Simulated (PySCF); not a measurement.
# Electron correlation in Fr⁷¹⁺ (francium, charge +71)

[Ne] 3s2 3p4, high-spin 3P determinant. Computed with PySCF 2.14 in an uncontracted even-tempered set (17 s from 22 bohr⁻², ratio 2.5; 13 p from 29 bohr⁻², ratio 2.5; 4 d from 110 bohr⁻², ratio 2.7; 4 f from 170 bohr⁻², ratio 2.7), with the spin-free X2C one-electron Hamiltonian (Gaussian nucleus). Frozen: 1s2; 14 electrons correlated; the 20 highest virtual orbitals of each spin left out.

```csv
level,correlation energy (mhartree)
CCSD,-658.64
(T),-0.45
CCSD(T),-659.09
```

Diagnostics: T1 = 0.00020, D1 = 0.0009, largest double amplitude 0.012.

Spin-orbit coupling is strong in this species (close to jj coupling), so the high-spin LS determinant is a model state, not a physical level.

Cost of the coupled-cluster step: about 50 core-seconds, for 14 correlated electrons.

Iterations:

```
CC2 = 0
CCSD nocc = (np.int64(8), np.int64(6)), nmo = (83, 83)
frozen orbitals [[0, 84, 85, 86, 87, 88, 89, 90, 91, 92, 93, 94, 95, 96, 97, 98, 99, 100, 101, 102, 103], [0, 84, 85, 86, 87, 88, 89, 90, 91, 92, 93, 94, 95, 96, 97, 98, 99, 100, 101, 102, 103]]
max_cycle = 100
direct = 0
conv_tol = 1e-08
conv_tol_normt = 1e-06
diis_space = 8
diis_start_cycle = 0
Init t2, MP2 energy = -0.64845847514978
Init E_corr(UCCSD) = -0.648458475149783
cycle = 1  E_corr(UCCSD) = -0.657451281657744  dE = -0.00899280651  norm(t1,t2) = 0.00332195
cycle = 2  E_corr(UCCSD) = -0.658503805151844  dE = -0.00105252349  norm(t1,t2) = 0.000400841
cycle = 3  E_corr(UCCSD) = -0.658635903555747  dE = -0.000132098404  norm(t1,t2) = 5.22724e-05
cycle = 4  E_corr(UCCSD) = -0.658635103047981  dE = 8.00507766e-07  norm(t1,t2) = 1.44096e-06
cycle = 5  E_corr(UCCSD) = -0.658635102005917  dE = 1.04206466e-09  norm(t1,t2) = 2.94107e-08
UCCSD converged
E(UCCSD) = -18055.41228990761  E_corr = -0.6586351020059167
UCCSD(T) correction = -0.000454576616200027
```

At this charge the one-electron X2C treatment keeps the bare 1/r₁₂, with no two-electron picture change or Breit term. The effect here is smaller than on the frozen 1s shell; and a scalar Hamiltonian misses the large spin-orbit splitting of the p shells, which matters for ns² → np² pairs.

Spin-orbit coupling is strong in this species, so the high-spin LS determinant is a model state.
